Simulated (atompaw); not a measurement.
Pseudopotential generation for Rb: PAW (atompaw), PBEsol, scalar-relativistic.

Input for atompaw 4.2.0.5:

```
Rb 37
GGA-PBESOL scalarrelativistic loggrid 1500 logderivrange -4 5 226
5 5 4 0 0 0
5 0 0.5
5 1 0
4 2 0.5
0 0 0
c
c
c
v
v
c
c
v
v
c
v
2
3.00 2.95 2.70 1.50
n
n
y
2.35
n
bloechl besselshape
bessel
PWSCFOUT
UPFDX 0.0125d0 UPFXMIN -7.d0 UPFZMESH 37.d0
END
```

Command:

```bash
atompaw < Rb.input > Rb.log
```

Output (summary file):

```
Completed calculations for Rb (AE)

 Exchange-correlation type: GGA, Perdew-Burke-Ernzerhof modified (PBEsol)

 Radial integration grid is logarithmic
 r0 =   2.3004967E-04 h =   8.5118378E-03   n =      1500 rmax =   8.0000000E+01

 Scalar relativistic calculation

 AEatom converged in 202 iterations
   nz     =  37.00
   delta  =       2.093331382419E-13

 All Electron Orbital energies:
  n  l      occupancy      energy
  1  0      2.0000000E+00 -1.1042362E+03
  2  0      2.0000000E+00 -1.4756435E+02
  3  0      2.0000000E+00 -2.1928806E+01
  4  0      2.0000000E+00 -2.4023661E+00
  5  0      5.0000000E-01 -1.9138642E-01
  2  1      6.0000000E+00 -1.3085243E+02
  3  1      6.0000000E+00 -1.6570644E+01
  4  1      6.0000000E+00 -1.2313063E+00
  5  1      0.0000000E+00 -8.1099786E-02
  3  2      1.0000000E+01 -7.7019357E+00
  4  2      5.0000000E-01 -2.8241000E-02

 Total energy
   Total                    :    -5958.60478867270558

 ---
 Completed calculations for Rb (SC)

 Exchange-correlation type: GGA, Perdew-Burke-Ernzerhof modified (PBEsol)

 Radial integration grid is logarithmic
 r0 =   2.3004967E-04 h =   8.5118378E-03   n =      1500 rmax =   8.0000000E+01

 Scalar relativistic calculation

 SCatom converged in   4 iterations
   nz     =  37.00
   delta  =       9.055375318580E-14

 Valence Electron Orbital energies:
  n  l      occupancy      energy
   4  0      2.0000000E+00 -2.4023661E+00
   5  0      5.0000000E-01 -1.9138642E-01
   4  1      6.0000000E+00 -1.2313063E+00
   5  1      0.0000000E+00 -8.1099786E-02
   4  2      5.0000000E-01 -2.8241002E-02

 Total energy
   Total                    :    -5958.60478867324309
   Valence                  :     -236.00306514516845

 PAW parameters:
       lmax =            2
         rc =    3.0189097798749014
        irc =         1115
   rc_shape =    2.9679479326870677
    rc_vloc =    2.7026505013657349
    rc_core =    1.5020759615941397
   Vloc: truncated form - Vps(r)=A.sin(qr)/r for r<rc
   Projector type: Bloechl + Gram-Schmidt ortho.
   Bessel compensation charge shape zeroed at   2.9679E+00

 Number of basis functions     6
 No.   n  nodes  l      Energy         Cp coeff         Occ
  1    4    3    0   -0.2402366E+01  0.2913372E+01  0.2000000E+01
  2    5    4    0   -0.1913864E+00  0.1466292E+01  0.5000000E+00
  3    4    2    1   -0.1231306E+01  0.4078158E+01  0.6000000E+01
  4    5    3    1   -0.8109979E-01  0.4133944E+01  0.0000000E+00
  5    4    1    2   -0.2824100E-01  0.3482065E+01  0.5000000E+00
  6  999    2    2    0.2350000E+01  0.4811387E+01  0.0000000E+00

 Eigenvalues of overlap operator (in the basis of projectors):
    1        4.96415429E-01
    2        6.68227082E-01
    3        1.39967622E+00
    4        4.87484794E+00
    5        2.36996692E+01
    6        3.83297840E+01

 Orbital leakage outside PAW augmentation regions
   orb  is_core?  %out_of_sphere
   1 0    T           0.00
   2 0    T           0.00
   3 0    T           0.00
   4 0    F           1.01
   5 0    F          89.47
   2 1    T           0.00
   3 1    T           0.00
   4 1    F           4.64
   5 1    F          97.77
   3 2    T           0.00
   4 2    F          91.79

 Summary of PAW energies
   Total valence energy     :   -236.00306381506675
   Smooth energy            :     12.40941045034618
   One center               :   -248.41247426541292
   Smooth kinetic           :     13.36899111920428
   Vloc energy              :      6.30012989543075
   Smooth exch-corr         :     -8.53714221389373
   One-center xc            :   -188.99063994379694
```

The run took about 63 s on one core of a shared server CPU.
